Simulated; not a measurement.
The gradient vanishes at this geometry of CH5NSi.

```xyz
8

C      1.4853    -0.1745     0.3229
N      0.3060    -0.5277     0.6298
Si    -1.1527     0.0643    -0.1692
H      2.3461    -0.5945     0.8745
H      1.7514     0.5465    -0.4799
H     -1.2692     1.5517    -0.0247
H     -1.1363    -0.2829    -1.6272
H     -2.3307    -0.5828     0.4740
```
Charge 0, spin multiplicity 1.

Question: A frequency calculation with PBE/def2-TZVP, restricted follows. What does it show?

Answer: First-order saddle, 190i cm⁻¹. Vibrational wavenumbers (cm⁻¹): 190i, 230, 431, 673, 692, 708 (the lowest ones). The lowest imaginary mode moves mainly H5, H8, H7, H6. Stepping along it and relaxing lowers the energy by 8.20 kJ/mol: the bonds are kept (that point against this one: another conformation, C–N–Si–H torsions 0/121° against 60/180°), and the point group is then Cs (minimum).
